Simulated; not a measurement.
CH$_{4}$FGaSi. Charge 0, multiplicity 1. The bonds changed during the relaxation, so this is another structure than the one it started from.

```xyz
8

F     1.880   -0.289   -0.517
C     0.912    0.063    0.358
Si   -0.502    0.988   -0.162
Ga   -1.289   -1.332   -0.666
H     1.075   -0.350    1.348
H    -0.424    1.831   -1.372
H    -1.322    1.498    0.958
H    -0.329   -2.411    0.053
```

(1) List the harmonic frequencies (cm⁻¹, unscaled) at PBE0-D4/def2-TZVP. (Estimate.)

(2) Is this a minimum?

(3) Give the ideal-gas thermochemistry at 298.15 K and 1 bar (rigid rotor, harmonic oscillator; point group C1, symmetry number 1).

(4) And at 400, 500, 600, 800 and 1000 K?

Results:

(1) The program gave: 74, 207, 223, 257, 317, 370, 519, 576, 616, 682, 814, 900, 1161, 1343, 1786, 2255, 2283, 3195.

(2) Yes, all 18 modes are real.

(3) Zero-point energy 105.1 kJ/mol; H(298) − E = 125.3 kJ/mol; entropy 344.4 J/(mol·K), of which translation 169.8, rotation 114.3, vibration 60.3; G(298) − E = 22.6 kJ/mol. Modes under 100 cm⁻¹ are hindered rotations or soft bends, so the harmonic entropy is rough.

(4) 
```
T (K)  H − E (kJ/mol)  S (J/mol/K)  G − E (kJ/mol)
  400           136.3        376.3           -14.2
  500           148.4        403.2           -53.2
  600           161.4        426.9           -94.7
  800           189.6        467.4          -184.3
 1000           219.9        501.1          -281.2
```

Wall times of runs on this molecule (8 atoms): PBE0-D4/def2-TZVP relaxation, 47 s; PBE0-D4/def2-TZVP vibrational analysis, 2.9 min. They ran on 2 threads of Arm Neoverse V1. The hosts were shared with other jobs. The program was a development build.
